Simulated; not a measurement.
## Nudged elastic band run: ClH₃Sn

The input (input.yaml):

```yaml
crystal:
  periodic: [false, false, false]
  atoms:
    - { symbol: Sn, position_ang: [0.327951, 0.0, 0.072689] }
    - { symbol: Cl, position_ang: [0.722893, 0.0, 2.396138] }
    - { symbol: H, position_ang: [1.858376, 0.0, -0.67431] }
    - { symbol: H, position_ang: [-0.55831, 1.415266, -0.263058] }
    - { symbol: H, position_ang: [-0.55831, -1.415266, -0.263058] }
basis:
  gaussian: { orbitals: def2-SVP }
hamiltonian:
  xc: cam_b3lyp
  dispersion: d4
neb:
  order_check: false
  images: 6
  f_tol: 0.03
  max_iterations: 60
  climbing: false
  final_atoms:
    - { symbol: Sn, position_ang: [-0.20057941, 0.0, -0.92294885] }
    - { symbol: Cl, position_ang: [1.54731655, 0.0, 1.49623956] }
    - { symbol: H, position_ang: [2.67164396, 0.0, 0.86322563] }
    - { symbol: H, position_ang: [-1.11289055, 1.269399, -0.08405767] }
    - { symbol: H, position_ang: [-1.11289055, -1.269399, -0.08405767] }
  initial_path:
    images:
      - { positions_ang: [[0.327951, 0.0, 0.072689], [0.722893, 0.0, 2.396138], [1.858376, 0.0, -0.67431], [-0.55831, 1.415266, -0.263058], [-0.55831, -1.415266, -0.263058]] }
      - { positions_ang: [[0.2344354, 0.0, 0.05166047], [0.94790539, 0.0, 2.31953747], [1.87491766, 0.0, -0.39420358], [-0.63232922, 1.41656143, -0.35429668], [-0.63232922, -1.41656143, -0.35429668]] }
      - { positions_ang: [[0.14091979, 0.0, 0.03063193], [1.17291777, 0.0, 2.24293693], [1.89145932, 0.0, -0.11409716], [-0.70634844, 1.41785686, -0.44553535], [-0.70634844, -1.41785686, -0.44553535]] }
      - { positions_ang: [[0.04740419, 0.0, 0.0096034], [1.39793016, 0.0, 2.1663364], [1.90800098, 0.0, 0.16600926], [-0.78036766, 1.41915229, -0.53677403], [-0.78036766, -1.41915229, -0.53677403]] }
      - { positions_ang: [[-0.02810015, 0.0, -0.13263058], [1.51570495, 0.0, 2.03777948], [2.02418211, 0.0, 0.38565721], [-0.85959345, 1.39831414, -0.51120255], [-0.85959345, -1.39831414, -0.51120255]] }
      - { positions_ang: [[-0.08559324, 0.0, -0.39607], [1.52624215, 0.0, 1.85726617], [2.24000273, 0.0, 0.54484668], [-0.94402582, 1.35534243, -0.36882093], [-0.94402582, -1.35534243, -0.36882093]] }
      - { positions_ang: [[-0.14308633, 0.0, -0.65950943], [1.53677935, 0.0, 1.67675287], [2.45582334, 0.0, 0.70403615], [-1.02845818, 1.31237071, -0.2264393], [-1.02845818, -1.31237071, -0.2264393]] }
      - { positions_ang: [[-0.20057941, 0.0, -0.92294885], [1.54731655, 0.0, 1.49623956], [2.67164396, 0.0, 0.86322563], [-1.11289055, 1.269399, -0.08405767], [-1.11289055, -1.269399, -0.08405767]] }
```

Launched with:

```bash
$ dft run input.yaml --threads 2 --pin off --max-ram 3072MiB --backend cpu --events-out ev --progress --plain --runs-dir out
```

Output, in part (warnings, iteration lines, the closing report on the highest movable image, with atoms numbered from 0):

```
NEB end point (image 0): max|allowed force component| = 6.837e-3 eV/Å (the criterion of neb.relax_end_points is 1.000e-2)
NEB end point (image 7): max|allowed force component| = 1.833e-2 eV/Å (the criterion of neb.relax_end_points is 1.000e-2)
NEB iter   1: max|band force component| = 3.949e0 eV/Å  barrier→ = 3.1164 eV  barrier← = 1.7758 eV  Δτ_max = 0.1940 Å  (203 SCF iters)
NEB iter   2: max|band force component| = 1.648e0 eV/Å  barrier→ = 2.4265 eV  barrier← = 1.0859 eV  Δτ_max = 0.2000 Å  (170 SCF iters)
NEB iter   3: max|band force component| = 8.483e-1 eV/Å  barrier→ = 2.1728 eV  barrier← = 0.8322 eV  Δτ_max = 0.1119 Å  (174 SCF iters)
NEB iter   4: max|band force component| = 1.272e0 eV/Å  barrier→ = 2.0582 eV  barrier← = 0.7177 eV  Δτ_max = 0.0558 Å  (163 SCF iters)
NEB iter   5: max|band force component| = 3.130e-1 eV/Å  barrier→ = 1.9747 eV  barrier← = 0.6341 eV  Δτ_max = 0.1115 Å  (169 SCF iters)
NEB iter   6: max|band force component| = 1.561e-1 eV/Å  barrier→ = 1.9783 eV  barrier← = 0.6377 eV  Δτ_max = 0.0416 Å  (160 SCF iters)
NEB iter   7: max|band force component| = 8.420e-2 eV/Å  barrier→ = 1.9993 eV  barrier← = 0.6587 eV  Δτ_max = 0.0073 Å  (160 SCF iters)
NEB iter   8: max|band force component| = 1.334e-2 eV/Å  barrier→ = 1.9953 eV  barrier← = 0.6547 eV  Δτ_max = 0.0000 Å  (288 SCF iters)
Total energy: -18397.24403634 eV, -676.0862482358 hartree
Atom 0 at     0.215699     0.000000    -0.535712 Å, force    -0.096761     0.000000    -0.815525 eV/Å
Atom 1 at     1.390507    -0.000000     1.928303 Å, force     0.437995     0.000000    -0.374242 eV/Å
Atom 2 at     1.845987    -0.000000     0.494900 Å, force    -0.004360    -0.000000     1.002361 eV/Å
Atom 3 at    -0.829796     1.364814    -0.309545 Å, force    -0.168437    -0.041782     0.093703 eV/Å
Atom 4 at    -0.829796    -1.364814    -0.309545 Å, force    -0.168437     0.041782     0.093703 eV/Å
Dipole moment:     0.024129     0.000000    -0.250493 e Å
```

The forces met the threshold. No image climbed, so the highest image needn't sit at the top of the path. The orbitals stay closed-shell, which can raise the energy where a bond breaks towards radicals; this wasn't checked here.

Final band (atoms are numbered from 1 in the order of the input):

```
image  path coordinate (Å)  energy (kJ/mol)  Sn1–Cl2 (Å)  Sn1–H3 (Å)  Cl2–H3 (Å)
    0                 0.00              0.0         2.36        1.70        3.27
    1                 0.42             18.4         2.36        1.69        2.87
    2                 0.83             85.2         2.42        1.67        2.40
    3                 1.25            183.5         2.57        1.72        1.95
    4                 1.66            192.5         2.73        1.93        1.50
    5                 2.08            148.2         2.97        2.40        1.31
    6                 2.50            135.1         2.98        2.89        1.29
    7                 2.91            129.3         2.98        3.38        1.29
```

Run time: 35 s on 2 threads of AMD EPYC 9R45 96-Core Processor (Zen 5) (shared host), peak memory 0.15 GiB.
